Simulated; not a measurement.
CH3Be, charge +1, singlet, geometry from GFN2-xTB (such geometries of metal compounds can be far from the true shape); R2SCAN/pcseg-1.

Starting point, a job that works:

The program was given this input:
Input:
```yaml
crystal:
  periodic: [false, false, false]
  atoms:
    - {symbol: Be, position_ang: [-0.87759202, -0.53854405, -0.72562287]}
    - {symbol: C, position_ang: [0.27844652, 0.17087179, 0.23022904]}
    - {symbol: H, position_ang: [0.87946345, -0.51977720, 0.85011061]}
    - {symbol: H, position_ang: [-0.09394812, 0.89853793, 0.97473878]}
    - {symbol: H, position_ang: [1.05417361, 0.75018474, -0.30373214]}
basis:
  gaussian:
    orbitals: pcseg-1.json
hamiltonian:
  xc: r2scan
total_charge: 1
```
The basis file holds pcseg-1 in the JSON format of the Basis Set Exchange.

It converges to -54.23974 Eh.

Edit:
Input:
```diff
   gaussian:
-    orbitals: pcseg-1.json
+    orbital: pcseg-1.json
 hamiltonian:
```

Question: What does the program do after this edit?

Answer: A key is misspelt. The program stops before any SCF cycle: `Error: YAML parse error: error: line 11 column 5: unknown field 'orbital', expected one of orbitals, fitting, final_grid, nuclear_model, ghost_atoms, point_charges, symmetry_tolerance_ang, pivot_positions_ang, initial_orbitals, maximum_overlap, occupation`.

Edit:
Input:
```diff
   atoms:
-    - {symbol: Be, position_ang: [-0.87759202, -0.53854405, -0.72562287]}
-    - {symbol: C, position_ang: [0.27844652, 0.17087179, 0.23022904]}
-    - {symbol: H, position_ang: [0.87946345, -0.51977720, 0.85011061]}
-    - {symbol: H, position_ang: [-0.09394812, 0.89853793, 0.97473878]}
-    - {symbol: H, position_ang: [1.05417361, 0.75018474, -0.30373214]}
+    - {symbol: Be, position_ang: [-1.65840857, -1.01770076, -1.37122849]}
+    - {symbol: C, position_ang: [0.52618766, 0.32290089, 0.43506983]}
+    - {symbol: H, position_ang: [1.66194506, -0.98223655, 1.60647623]}
+    - {symbol: H, position_ang: [-0.17753622, 1.69799060, 1.84198934]}
+    - {symbol: H, position_ang: [1.99209941, 1.41764370, -0.57397056]}
 basis:
```

Question: What happens when this is run?

Answer: Coordinates in bohr were typed under position_ang. The run ends without an error, but with the wrong result: -53.71214 Eh against -54.23974 Eh for the correct input (331.1 kcal/mol).

Edit:
```diff
 total_charge: 1
+scf: {max_iter: 200}
```

Question: Predict the outcome of the edited job.

Answer: A plane-wave key was typed in a Gaussian-basis run. The program stops before any SCF cycle: `Error: invalid value for 'basis.gaussian': such a run doesn't read scf.max_iter; remove what it names`.

Edit:
Input:
```diff
-    - {symbol: H, position_ang: [1.05417361, 0.75018474, -0.30373214]}
+    - {symbol: H, position_ang: [0.51116465, 0.34466568, 0.07004069]}
 basis:
```

Question: What happens when this is run?

Answer: Two atoms were placed far too close. The run ends without an error, but with the wrong result: -51.40636 Eh against -54.23974 Eh for the correct input (2.83 Eh).
